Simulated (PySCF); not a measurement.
C₄H₁₂AlN₂ (SMILES C[N](C)[Al+][N](C)C), charge +1, singlet, geometry from GFN2-xTB (such geometries of metal compounds can be far from the true shape); PBE0/6-31G (PySCF).

The PySCF input:
```python
from pyscf import gto, scf, dft

mol = gto.M(
    atom='''
Al   -0.060470   -0.007292   -0.020645
N    -0.427382    1.742130    0.023654
C     0.030031    2.637009   -1.053207
C    -0.557291    2.446910    1.310846
H    -0.687489    3.455610   -1.143596
H     1.015502    3.066812   -0.856785
H     0.060636    2.092120   -1.999904
H     0.388211    2.870128    1.658798
H    -1.270142    3.264358    1.181596
H    -0.942183    1.762306    2.070729
N     0.057432   -1.786742   -0.149958
C    -0.050456   -2.639472    1.046234
C     0.884961   -2.407397   -1.198976
H    -0.481666   -3.596596    0.744435
H     0.916790   -2.833800    1.516488
H    -0.714627   -2.170984    1.776625
H     1.911573   -2.592800   -0.873629
H     0.433632   -3.365232   -1.467189
H     0.902042   -1.767147   -2.084434
''',
    basis='6-31g',
    charge=1,
    spin=0,
    verbose=4,
)

mf = dft.RKS(mol)
mf.xc = 'pbe0'
mf.kernel()
```

Q: Predict the main parts of the log of this PySCF run.

A: 
```
PySCF version 2.14.0

[INPUT] verbose = 4
[INPUT] num. atoms = 19
[INPUT] num. electrons = 62
[INPUT] charge = 1
[INPUT] spin (= nelec alpha-beta = 2S) = 0
[INPUT] symmetry False subgroup None
[INPUT] Mole.unit = angstrom
[INPUT] Symbol           X                Y                Z      unit          X                Y                Z       unit  Magmom
[INPUT]  1 Al    -0.060470000000  -0.007292000000  -0.020645000000 AA   -0.114271738752  -0.013779882900  -0.039013395842 Bohr   0.0
[INPUT]  2 N     -0.427382000000   1.742130000000   0.023654000000 AA   -0.807634930569   3.292148573389   0.044699581750 Bohr   0.0
[INPUT]  3 C      0.030031000000   2.637009000000  -1.053207000000 AA    0.056750365247   4.983224798013  -1.990272782475 Bohr   0.0
[INPUT]  4 C     -0.557291000000   2.446910000000   1.310846000000 AA   -1.053127361685   4.623989751459   2.477139931482 Bohr   0.0
[INPUT]  5 H     -0.687489000000   3.455610000000  -1.143596000000 AA   -1.299165923651   6.530156493308  -2.161083237148 Bohr   0.0
[INPUT]  6 H      1.015502000000   3.066812000000  -0.856785000000 AA    1.919020658948   5.795434755530  -1.619088997635 Bohr   0.0
[INPUT]  7 H      0.060636000000   2.092120000000  -1.999904000000 AA    0.114585433289   3.953533819725  -3.779270835422 Bohr   0.0
[INPUT]  8 H      0.388211000000   2.870128000000   1.658798000000 AA    0.733612468544   5.423755862446   3.134673915976 Bohr   0.0
[INPUT]  9 H     -1.270142000000   3.264358000000   1.181596000000 AA   -2.400220519307   6.168742592533   2.232892829882 Bohr   0.0
[INPUT] 10 H     -0.942183000000   1.762306000000   2.070729000000 AA   -1.780467829221   3.330275687678   3.913110688194 Bohr   0.0
[INPUT] 11 N      0.057432000000  -1.786742000000  -0.149958000000 AA    0.108530750786  -3.376453035258  -0.283379550188 Bohr   0.0
[INPUT] 12 C     -0.050456000000  -2.639472000000   1.046234000000 AA   -0.095348021341  -4.987879193458   1.977095722208 Bohr   0.0
[INPUT] 13 C      0.884961000000  -2.407397000000  -1.198976000000 AA    1.672333920921  -4.549321003100  -2.265736269927 Bohr   0.0
[INPUT] 14 H     -0.481666000000  -3.596596000000   0.744435000000 AA   -0.910216823515  -6.796581420706   1.406778267541 Bohr   0.0
[INPUT] 15 H      0.916790000000  -2.833800000000   1.516488000000 AA    1.732482013740  -5.355105891792   2.865746991189 Bohr   0.0
[INPUT] 16 H     -0.714627000000  -2.170984000000   1.776625000000 AA   -1.350449311220  -4.102565180813   3.357334676055 Bohr   0.0
[INPUT] 17 H      1.911573000000  -2.592800000000  -0.873629000000 AA    3.612349437113  -4.899681895772  -1.650919544478 Bohr   0.0
[INPUT] 18 H      0.433632000000  -3.365232000000  -1.467189000000 AA    0.819445718847  -6.359366825622  -2.772585382974 Bohr   0.0
[INPUT] 19 H      0.902042000000  -1.767147000000  -2.084434000000 AA    1.704612332855  -3.339423851847  -3.939009384732 Bohr   0.0

nuclear repulsion = 355.642708348141
number of shells = 61
number of NR pGTOs = 226
number of NR cGTOs = 91
basis = 6-31g
ecp = {}

******** <class 'pyscf.dft.rks.RKS'> ********
method = RKS
initial guess = minao
damping factor = 0
level_shift factor = 0
DIIS = <class 'pyscf.scf.diis.CDIIS'>
diis_start_cycle = 1
diis_space = 8
diis_damp = 0
SCF conv_tol = 1e-09
SCF conv_tol_grad = None
SCF max_cycles = 50
direct_scf = True
direct_scf_tol = 1e-13
XC library pyscf.dft.libxc version 7.1.2
    S. Lehtola, C. Steigemann, M. J. T. Oliveira, and M. A. L. Marques,  SoftwareX 7, 1–5 (2018)
XC functionals = pbe0
    C. Adamo and V. Barone,  J. Chem. Phys. 110, 6158 (1999)
    M. Ernzerhof and G. E. Scuseria,  J. Chem. Phys. 110, 5029 (1999)
radial grids:
    Treutler-Ahlrichs [JCP 102, 346 (1995); DOI:10.1063/1.469408] (M4) radial grids

becke partition: Becke, JCP 88, 2547 (1988); DOI:10.1063/1.454033
pruning grids: <function nwchem_prune>
grids dens level: 3
symmetrized grids: False
atomic radii adjust function: <function treutler_atomic_radii_adjust>
small_rho_cutoff = 0
Set gradient conv threshold to 3.16228e-05
Initial guess from minao.
tot grids = 221152
init E= -511.46436208941
  HOMO = -0.261252243620487  LUMO = -0.127108557883349  gap/eV = 3.65024
cycle= 1 E= -510.7207427999  delta_E= 0.744  |g|= 0.423  |ddm|= 3.81
  HOMO = -0.353766648983429  LUMO = -0.258673619983692  gap/eV = 2.58761
cycle= 2 E= -510.662469715233  delta_E= 0.0583  |g|= 0.662  |ddm|= 1.38
  HOMO = -0.408022923311581  LUMO = -0.265603461427696  gap/eV = 3.87543
cycle= 3 E= -510.782103506315  delta_E= -0.12  |g|= 0.077  |ddm|= 0.742
  HOMO = -0.398008578790169  LUMO = -0.253064992195345  gap/eV = 3.94412
cycle= 4 E= -510.783405165449  delta_E= -0.0013  |g|= 0.0246  |ddm|= 0.0984
  HOMO = -0.397389573102593  LUMO = -0.251967719562531  gap/eV = 3.95713
cycle= 5 E= -510.783552712202  delta_E= -0.000148  |g|= 0.00357  |ddm|= 0.0212
  HOMO = -0.397984666472115  LUMO = -0.252898046084577  gap/eV = 3.94801
cycle= 6 E= -510.783557406148  delta_E= -4.69e-06  |g|= 0.000717  |ddm|= 0.00798
  HOMO = -0.397974383607177  LUMO = -0.252802699460883  gap/eV = 3.95032
cycle= 7 E= -510.78355759974  delta_E= -1.94e-07  |g|= 6.79e-05  |ddm|= 0.00141
  HOMO = -0.397973812071835  LUMO = -0.252801550080599  gap/eV = 3.95034
cycle= 8 E= -510.783557602304  delta_E= -2.56e-09  |g|= 1.19e-05  |ddm|= 0.000186
  HOMO = -0.397974005598031  LUMO = -0.252802658168157  gap/eV = 3.95031
cycle= 9 E= -510.783557602357  delta_E= -5.26e-11  |g|= 1.36e-05  |ddm|= 3.81e-05
  HOMO = -0.397974013420931  LUMO = -0.252802658221574  gap/eV = 3.95031
Extra cycle  E= -510.783557602219  delta_E= 1.38e-10  |g|= 2.79e-05  |ddm|= 3.9e-05
converged SCF energy = -510.783557602219
```
